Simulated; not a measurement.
Input (CCSD(T,core; 1s of Na to Cl frozen)/cc-pwCVTZ):

Input:
```yaml
crystal:
  periodic: [false, false, false]
  atoms:
    - {symbol: O, position_ang: [-0.72576827, -1.24571506, -0.07855872]}
    - {symbol: S, position_ang: [-0.02068496, 0.02563040, 0.22553294]}
    - {symbol: O, position_ang: [-0.67627828, 1.22533825, -0.35483931]}
    - {symbol: O, position_ang: [1.44341647, -0.03088397, -0.01766786]}
basis:
  gaussian:
    orbitals: cc-pwCVTZ.json
total_charge: -1
magnetization: {spin_polarized: true, initial_magnetization: 1}
correlation: {method: ccsd_t, frozen_orbitals: {O: 0, S: 1}}
```

From its output:

```
1143 factors; integrals over basis functions are off by at most 1.1e-3 eV
mean field: 0.71 GiB planned
mean field evaluation 1: about -16927.0428 eV, gradient 3.5e1 eV
mean field evaluation 2: about -16927.0603 eV, gradient 3.5e1 eV
mean field evaluation 4: about -16931.6475 eV, gradient 3.4e0 eV
mean field evaluation 8: about -16931.7207 eV, gradient 5.8e-4 eV
mean field evaluation 16: about -16931.6228 eV, gradient 3.4e0 eV
mean field evaluation 32: about -16928.4236 eV, gradient 2.1e-3 eV
mean field -16931.72071160 eV, -622.2292594188 hartree, gradient 1.2e-6 eV, S^2 0.772651; 1 other end points of the search recorded, 0 dependent functions left out
determinant -16931.72071160 eV, -622.2292594188 hartree, with singles and doubles -16967.55406139 eV, -623.5461107350 hartree
determinant -16928.42361511 eV, -622.1080933576 hartree, with singles and doubles -16964.65127541 eV, -623.4394353179 hartree
1 core orbitals not correlated
reference -16931.72071160 eV, -622.2292594188 hartree; 20, 19 occupied and 167, 168 virtual orbitals, 1143 factors
Unfinished report: …
Error: with its amplitudes the run needs 3.02 GiB of memory by its plan, which may be too low or too high, and 2.50 GiB are given
```

The program stopped with an error.
